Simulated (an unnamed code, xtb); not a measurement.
## CH9NSbSi+: which of two isomers lies lower

We compare a, `C[SiH2][SbH][NH3+]`, a singlet, with b, `C[SiH2][NH2+][SbH2]`, a singlet. Both are isolated ions in the gas phase, relaxed with BLYP-D3(BJ)/def2-SVP; the shapes shown needn't be the lowest conformers.

a (Å):

```xyz
13

C    -2.4211   -0.4688   -0.0270
N     2.2378    0.0133    2.0528
Sb    0.1464    0.9899    2.3056
Si   -0.5838   -0.0472   -0.0489
H    -2.6956   -0.9116   -1.0068
H    -2.6582   -1.2042    0.7661
H    -3.0406    0.4374    0.1219
H     0.3137   -1.2490   -0.1623
H    -0.1956    0.9683   -1.0757
H    -0.3323   -0.4894    3.0854
H     2.1810   -0.8655    1.5098
H     2.6606   -0.2089    2.9701
H     2.8933    0.6422    1.5587
```

b (Å):

```xyz
13

C    -1.4957    0.7378    0.2536
N     1.1007   -0.3423    1.3665
Sb    1.9862   -0.9505   -0.6506
Si   -0.7876   -0.4243    1.5336
H    -2.6002    0.7590    0.3626
H    -1.1294    1.7750    0.3928
H    -1.2727    0.4115   -0.7816
H    -1.0258   -0.0252    2.9494
H    -1.0484   -1.8706    1.2879
H     1.4509    0.6085    1.5780
H     1.5404   -0.9557    2.0761
H     3.5243   -0.3575   -0.0997
H     1.5799    0.6315   -1.2415
```

Quicker runs give these differences E(b) − E(a): GFN2-xTB −8.01 kcal/mol; HF/STO-3G −12.41 kcal/mol (at GFN2-xTB geometries); r2SCAN-D4/def2-SVP +1.10 kcal/mol (at GFN2-xTB geometries).

**Question.** Estimate which is lower in electronic energy at CCSD(T)/def2-SVP + ΔMP2/def2-TZVPP, and by roughly how much.

**Answer.** Too close to call at this level: CCSD(T)/def2-SVP + ΔMP2/def2-TZVPP gives E(b) − E(a) = −1.42 kcal/mol.

Level by level:

```
                             level              geometry  E(b) − E(a) (kcal/mol)  departure from the last row (kcal/mol)  job, with rough time for the two
                          GFN2-xTB              GFN2-xTB                     −8.01                                   −6.58                      optimisation
                         HF/STO-3G              GFN2-xTB                    −12.41                                  −10.99              single point, 0.76 s
                r2SCAN-D4/def2-SVP              GFN2-xTB                     +1.10                                   +2.52               single point, 4.2 s
              BLYP-D3(BJ)/def2-SVP  BLYP-D3(BJ)/def2-SVP                     +0.13                                   +1.56                optimisation, 63 s
                       HF/def2-SVP  BLYP-D3(BJ)/def2-SVP                     −0.51                                   +0.91           part of the CCSD(T) run
                      MP2/def2-SVP  BLYP-D3(BJ)/def2-SVP                     −1.22                                   +0.20           part of the CCSD(T) run
                  CCSD(T)/def2-SVP  BLYP-D3(BJ)/def2-SVP                     −1.02                                   +0.40                      single point
CCSD(T)/def2-SVP + ΔMP2/def2-TZVPP  BLYP-D3(BJ)/def2-SVP                     −1.42                                                        single point, 44 s
```

As drawn, b has 1 N–Si, 1 Sb–H in place of 1 Sb–Si, 1 N–H.

r2SCAN-D4/def2-SVP puts the two in the other order. BLYP-D3(BJ)/def2-SVP finds them nearly level. The largest departure from CCSD(T)/def2-SVP + ΔMP2/def2-TZVPP is that of HF/STO-3G, 10.99 kcal/mol. The last row adds to CCSD(T) the change of the MP2 difference between the two basis sets, here −0.40 kcal/mol.

With harmonic frequencies from BLYP-D3(BJ)/def2-SVP (ideal gas, rigid rotor, one conformer each, 400 K, 1 atm): on the last row, ΔE + ΔZPE = −3.47 kcal/mol. A mode under 50 cm⁻¹ makes harmonic enthalpies and free energies unreliable, so none is given.

The correlated steps freeze 11 core orbitals; the filled d shell of Sb is correlated, in a basis made for valence electrons. Atoms past krypton carry core potentials in the def2 sets, other sets are all-electron and non-relativistic, and no spin–orbit term is included. Codes used: unnamed code, xtb 6.7.1; the last row on 2 threads of Arm Neoverse V2 on a shared host.
